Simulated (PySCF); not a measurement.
C8H9 (doublet state).
Structure used (GFN2-xTB), in Å, numbered top down from 1:
```
atom  x, y, z in Å
C1     3.558   -0.684    0.802
C2     2.396   -0.370    0.190
C3     1.365   -0.085   -0.403
C4     0.089    0.259   -0.982
C5    -0.964    0.356    0.115
C6    -0.782    1.481    1.092
C7    -1.934   -0.504    0.185
C8    -2.903   -1.363    0.229
H9     3.885   -1.706    0.870
H10    4.174    0.081    1.239
H11   -0.205   -0.501   -1.712
H12    0.163    1.228   -1.487
H13   -0.855    2.440    0.578
H14   -1.539    1.441    1.872
H15    0.205    1.416    1.549
H16   -2.823   -2.283    0.787
H17   -3.838   -1.194   -0.283
```

The hyperfine couplings belong to this conformer and change with its torsions.

As a line formula: `[CH2]C#CCC(C)=C=C` [radical].

Computed, not measured: PySCF, UKS B3LYP, pcH-1 on C H, non-relativistic, mean-field spin-orbit, GIAO. One conformer (not necessarily the lowest) at the GFN2-xTB geometry, without solvent, vibrations or thermal averaging. A GFN2-xTB geometry isn't a minimum of the functional, and hyperfine couplings can be far from their values at a DFT geometry. No stability test was run, so a lower SCF solution isn't excluded.

Principal values of hyperfine tensors in MHz (contact and dipolar terms together), for some of the nuclei:

```json
{"atom": "C2", "isotope": "13C", "A1": "-83.47", "A2": "-65.69", "A3": "-41.55"}
{"atom": "C1", "isotope": "13C", "A1": "2.63", "A2": "3.69", "A3": "180.04"}
{"atom": "H9", "isotope": "1H", "A1": "-79.46", "A2": "-52.47", "A3": "-23.43"}
{"atom": "H10", "isotope": "1H", "A1": "-79.45", "A2": "-52.44", "A3": "-23.38"}
{"atom": "C5", "isotope": "13C", "A1": "39.50", "A2": "39.79", "A3": "49.48"}
{"atom": "H12", "isotope": "1H", "A1": "23.87", "A2": "23.93", "A3": "32.19"}
{"atom": "C4", "isotope": "13C", "A1": "-18.72", "A2": "-17.55", "A3": "-16.85"}
{"atom": "H11", "isotope": "1H", "A1": "14.07", "A2": "14.43", "A3": "22.44"}
```

(1) Split each tensor into its isotropic and traceless parts, and turn a_iso into mT with g = 2.0027.

(2) What spin density at the nucleus of H12 lies behind its contact coupling (g_N = 5.58569)?

(3) C3 (13C, g_N = 1.40482) isn't in the table. Its spin density at the nucleus is 0.04279 bohr⁻³. What is its contact coupling?

(4) Name the largest traceless tensor T of the table and describe it.

(5) What first-order splitting does H9 cause when the field lies along A1, A2 or A3 of its tensor (g taken as isotropic, no quadrupole term)?

## Answers

(1) a_iso is a third of the trace, T = A − a_iso, and a(mT) = a(MHz)/(g × 13.996).

```json
{"atom": "C2", "a_iso (MHz)": "-63.57", "a_iso (mT)": "-2.268", "T1": "-19.90", "T2": "-2.12", "T3": "22.02"}
{"atom": "C1", "a_iso (MHz)": "62.12", "a_iso (mT)": "2.216", "T1": "-59.49", "T2": "-58.43", "T3": "117.92"}
{"atom": "H9", "a_iso (MHz)": "-51.79", "a_iso (mT)": "-1.847", "T1": "-27.68", "T2": "-0.68", "T3": "28.36"}
{"atom": "H10", "a_iso (MHz)": "-51.76", "a_iso (mT)": "-1.847", "T1": "-27.69", "T2": "-0.68", "T3": "28.38"}
{"atom": "C5", "a_iso (MHz)": "42.92", "a_iso (mT)": "1.531", "T1": "-3.43", "T2": "-3.13", "T3": "6.56"}
{"atom": "H12", "a_iso (MHz)": "26.66", "a_iso (mT)": "0.951", "T1": "-2.80", "T2": "-2.73", "T3": "5.53"}
{"atom": "C4", "a_iso (MHz)": "-17.71", "a_iso (mT)": "-0.632", "T1": "-1.01", "T2": "0.16", "T3": "0.85"}
{"atom": "H11", "a_iso (MHz)": "16.98", "a_iso (mT)": "0.606", "T1": "-2.91", "T2": "-2.55", "T3": "5.46"}
```

(2) a_FC = 800.24 MHz bohr³ × g_N × ρ(0)/(2S). With a_FC = 26.66 MHz and 2S = 1, ρ(0) = 0.005965 bohr⁻³. In magnitude that is 1.9 % of the 1/π = 0.318 of a free hydrogen atom.

(3) By the same relation, a_FC = 48.1 MHz. Its full tensor has the principal values 2.13, 13.25, 128.94 MHz.

(4) C1: -59.5, -58.4, 117.9 MHz, axial, in the ratio −1:−1:+2, the form that spin in one p orbital centred on that nucleus gives.

(5) 2 lines (I = 1/2), spaced by |A_i|/(g × 13.996): 2.83, 1.87, 0.84 mT along the axes of A1, A2 and A3.

The PySCF run behind this (17 atoms in its input) took 2.8 min on one thread of AMD EPYC, with a peak memory of 0.96 GiB. The host was shared with other jobs.
